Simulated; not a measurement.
Total energies of AlMe2(PH2) (C2H8AlP) from the program at PBE-D4/def2-TZVP, gas phase (1 Eh = 27.2114 eV = 2625.5 kJ/mol). The reference geometry is relaxed at r2SCAN-D4/def2-SVP.

```tsv
state	geometry	energy (Eh)
charge 0 singlet	reference	-664.46643
charge 1 doublet	reference	-664.14828
charge 1 doublet	relaxed at r2SCAN-D4/def2-SVP	-664.16690
free Al atom (doublet)	–	-242.22759
free C atom (triplet)	–	-37.79597
free H atom (doublet)	–	-0.49962
free P atom (quartet)	–	-341.10299
```

Q: Work out the vertical ionisation energy to the doublet.

A: E(charge 1 doublet) − E(charge 0 singlet) = -664.14828 − (-664.46643) = 0.31815 Eh = 8.66 eV. For comparison, −ε of the highest occupied level is 5.77 eV at this level, 2.89 eV less.

Q: How much does the charge 1 doublet relax, and what is the adiabatic ionisation energy?

A: Relaxation: -664.14828 − (-664.16690) = 0.01862 Eh = 0.51 eV. Adiabatic ionisation energy: 0.29953 Eh = 8.15 eV, without zero-point energy. 

Q: What is the binding energy per atom against free atoms?

A: Atoms: 1 × (-242.22759) + 2 × (-37.79597) + 8 × (-0.49962) + 1 × (-341.10299) = -662.91948 Eh. Binding: -662.91948 − (-664.46643) = 1.54695 Eh = 42.09 eV, or 3.51 eV for each of 12 atoms (no zero-point energy, no counterpoise term).

Timing: 3 timed runs behind this (PBE-D4/def2-TZVP single point; inputs of 12 atoms) took 1.6 to 3.4 s of wall time each, on 4 threads of Arm Neoverse V1. Launch command: `dft run in.yaml --threads 4 --pin off --events-out ev --progress --plain --max-ram 3916MiB`. The hosts were shared, so the times are rough. The program was a development build.
